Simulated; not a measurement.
Total energies of LiCp (C5H5Li) from the program at PBE-D4/def2-TZVP, gas phase (1 Eh = 27.2114 eV = 2625.5 kJ/mol). The reference geometry is relaxed at PBE0-D4/def2-SVP.

```xyz
11

Li    0.499   -1.232   -0.820
C    -1.151   -0.367    0.129
C    -0.668    0.501   -0.882
C     0.674    0.836   -0.568
C     1.020    0.173    0.636
C    -0.108   -0.569    1.068
H    -2.156   -0.786    0.187
H    -1.236    0.868   -1.738
H     1.319    1.505   -1.140
H     1.978    0.242    1.154
H    -0.170   -1.171    1.975
```

```tsv
state	geometry	energy (Eh)
charge 0 singlet	reference	-200.87725
charge 1 doublet	reference	-200.58085
charge 1 doublet	relaxed at PBE0-D4/def2-SVP	-200.59264
free Li atom (doublet)	–	-7.46192
free C atom (triplet)	–	-37.79597
free H atom (doublet)	–	-0.49962
```

Q: Work out the vertical ionisation energy to the doublet.

A: E(charge 1 doublet) − E(charge 0 singlet) = -200.58085 − (-200.87725) = 0.29640 Eh = 8.07 eV. For comparison, −ε of the highest occupied level is 5.05 eV at this level, 3.02 eV less.

Q: How much does the charge 1 doublet relax, and what is the adiabatic ionisation energy?

A: Relaxation: -200.58085 − (-200.59264) = 0.01179 Eh = 0.32 eV. Adiabatic ionisation energy: 0.28461 Eh = 7.74 eV, without zero-point energy. 

Q: What is the binding energy per atom against free atoms?

A: Atoms: 1 × (-7.46192) + 5 × (-37.79597) + 5 × (-0.49962) = -198.93987 Eh. Binding: -198.93987 − (-200.87725) = 1.93738 Eh = 52.72 eV, or 4.79 eV for each of 11 atoms (no zero-point energy, no counterpoise term).

At PBE-D4/def2-TZVP the gap within one spin of the charge 1 doublet nearly closes, so an electron or hole may be smeared out by delocalisation error.

Time and hardware: 3 timed runs behind this (PBE-D4/def2-TZVP single point; inputs of 11 atoms) took 1.6 to 18 s of wall time each, on 4 threads of Arm Neoverse V2. Launch command: `dft run in.yaml --threads 4 --pin off --events-out ev --progress --plain --max-ram 3916MiB`. The hosts were shared, and the program was a development build.
